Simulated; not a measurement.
A set of 12 reactions (group exchange), with CCSD(T)/CBS values in kJ/mol:

```
                                                                                     reaction      ΔE
                                       `C[SiH](F)[ZnH]` + `COC` → `CO[CH2][ZnH]` + `C[SiH2]F`    33.4
                               `C=C[SiH2][Si](O)(O)F` + CH₃NH₂ → `C=C[SiH2]CN` + `O[SiH](O)F`     3.2
                                  `FC(F)(F)[SeH]` + `NC[SiH3]` → `NC([SiH3])[SeH]` + `FC(F)F`   -25.9
                                        `[OH][GeH2][SiH3]` + `BC` → `C[BH][GeH2][SiH3]` + H₂O     6.3
                           `FB(F)[SiH3]` + `C#C[SiH2][AlH2]` → `C#C[SiH2][AlH][SiH3]` + `FBF`   -50.1
                                              `C[SiH2]C[AsH2]` + CH₄ → `CC[SiH2]C` + `[AsH3]`    30.3
                                         `O[SiH](O)F` + `COCCC#N` → `C[Si](O)(O)F` + `N#CCCO`   -98.9
                  `BC(F)[SiH2][SiH3]` + `N[SiH2]F` → `B[C@@H](F)[Si@@H](N)F` + `[SiH3][SiH3]`   -10.7
                                  `FB(F)[SiH3]` + `NNc1ccccc1` → `FB(F)c1ccccc1` + `NN[SiH3]`  -117.7
                              `C[SiH](F)[ZnH]` + `C=C(C)F` → `C/C(F)=[CH]\[ZnH]` + `C[SiH2]F`     1.5
`[OH][Al]([O][SiH3])[O][SiH3]` + `C=C=C(F)Cl` → `[OH][Al]([F])[O][SiH3]` + `C=C=C(Cl)O[SiH3]`   -43.3
                               `CCC[SiH2]Cl` + `[CH3][ZnH]` → `C[CH2][Zn][CH3]` + `C[SiH2]Cl`   -18.9
```

Calculated with an electronic-structure code (gas phase, PBE0-D4/def2-TZVP geometries, no zero-point term in ΔE). CCSD(T)/CBS is the MP2 limit (def2-TZVPP, def2-QZVPP) plus CCSD(T) − MP2 in def2-TZVPP, frozen cores. This one scheme is used for every species. Functionals use def2-TZVPP. B3LYP here is the variant with VWN-RPA as its local correlation; programs differ in this. For As, Ge, Se outer-core shells are correlated without core-valence functions, which leaves a few kJ/mol of doubt a bond. Scalar relativity is left out up to krypton. One conformer a species, not always the lowest.

Q: Give the mean, mean absolute and largest difference (level minus CCSD(T)/CBS, kJ/mol) for: PBE-D4, PBE0-D4, B3LYP-D4, B2PLYP, PBE, r2SCAN, PBE0, HF/def2-TZVPP, MP2/def2-TZVPP, SCS-MP2/def2-TZVPP, MP2/def2-QZVPP, SCS-MP2/def2-QZVPP, HF/CBS(def2), MP2/CBS(def2). (Estimate.)

A: Computed: 
```csv
level,mean,mean absolute,largest
PBE-D4,4.5,8.7,28.0
PBE0-D4,3.5,7.1,17.9
B3LYP-D4,4.6,5.3,9.8
B2PLYP,2.6,3.9,15.2
PBE,5.0,8.8,27.6
r2SCAN,2.0,5.8,-16.4
PBE0,3.9,6.7,17.5
HF/def2-TZVPP,7.3,14.8,43.6
MP2/def2-TZVPP,-2.9,5.3,-13.6
SCS-MP2/def2-TZVPP,0.2,5.8,16.2
MP2/def2-QZVPP,-3.4,5.4,-11.5
SCS-MP2/def2-QZVPP,-0.3,5.1,13.9
HF/CBS(def2),7.1,14.9,43.6
MP2/CBS(def2),-3.7,5.3,-9.5
```

The largest T1 diagnostic in the set is 0.015, for `C#C[SiH2][AlH][SiH3]` (customary mark 0.02).

CCSD(T)/CBS is a level of theory with its own doubt, and the functionals carry their triple-zeta basis error, so these figures describe this set and don't rank the functionals.

Wall-clock times of runs on species here (3 to 16 atoms): PBE-D4/def2-TZVPP single point (44 runs), 0.25 to 6.5 s each on 2 to 8 threads, plus one NVIDIA H100 GPU for 2 of the runs; B3LYP-D4/def2-TZVPP single point (44 runs), 0.25 to 16 s each on 2 to 8 threads, plus one NVIDIA H100 GPU for 2 of the runs; MP2/def2-QZVPP single point (30 runs), 4.9 to 72 s each on 2 to 8 threads, plus one NVIDIA H100 GPU for 2 of the runs; PBE0-D4/def2-TZVP vibrational analysis (35 runs), 0.8 s to 10 min each on 2 to 8 threads, plus one NVIDIA H100 GPU for 3 of the runs. They ran on various AMD EPYC, Arm Neoverse and Intel Xeon processors (where recorded). Some hosts and some GPUs were shared with other jobs. The program was a development build.
